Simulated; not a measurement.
Consider the redistribution: `[O]1[SiH2][SnH2]1` + `FC[S][SnH2][Cl]` → `F[SiH]1[O][SnH2]1` + `C[S][SnH2][Cl]`.

Gas-phase electronic energies from the program, PBE0-D4/def2-TZVP geometries. CCSD(T)/CBS adds triple-zeta CCSD(T) − MP2 to the extrapolated MP2 energy (def2 sets, frozen cores). DFT in def2-TZVPP. B3LYP here is the variant with VWN-RPA as its local correlation; programs differ in this. def2 core potentials past Kr. For Sn outer-core shells are correlated without core-valence functions, which leaves a few kJ/mol of doubt a bond. One conformer a species, not always the lowest.

| level | ΔE (kcal/mol) | difference from CCSD(T)/CBS |
| --- | --- | --- |
| PBE-D4 | -52.3 | 4.2 |
| PBE0-D4 | -53.7 | 2.8 |
| ωB97X-V | -54.1 | 2.4 |
| PBE0 | -53.8 | 2.7 |
| B3LYP | -54.6 | 1.9 |
| HF/def2-TZVPP | -56.2 | 0.3 |
| MP2/def2-TZVPP | -57.9 | -1.4 |
| CCSD/def2-TZVPP | -56.0 | 0.5 |
| MP2/CBS(def2) | -58.8 | -2.3 |
| CCSD/CBS(def2) | -56.8 | -0.3 |
| CCSD(T)/CBS | -56.5 | 0 |

Largest T1 diagnostic among the species: 0.017.

From PBE to PBE0 (25 % exact exchange), in def2-TZVPP and without D4, ΔE moves by −1.4 kcal/mol.

CCSD(T)/CBS has its own doubt, a few kJ/mol and more with outer-core shells, so smaller differences from it don't rank the levels.

Wall times of runs on species here (7 to 9 atoms): PBE-D4/def2-TZVPP single point (4 runs), 2.9 to 7.5 s each on 2 to 4 threads; PBE0-D4/def2-TZVP vibrational analysis (3 runs), 1.9 to 5.9 min each on 2 threads. They ran on various AMD EPYC and Arm Neoverse processors (where recorded). Some hosts were shared, so the times are rough. The program was a development build.
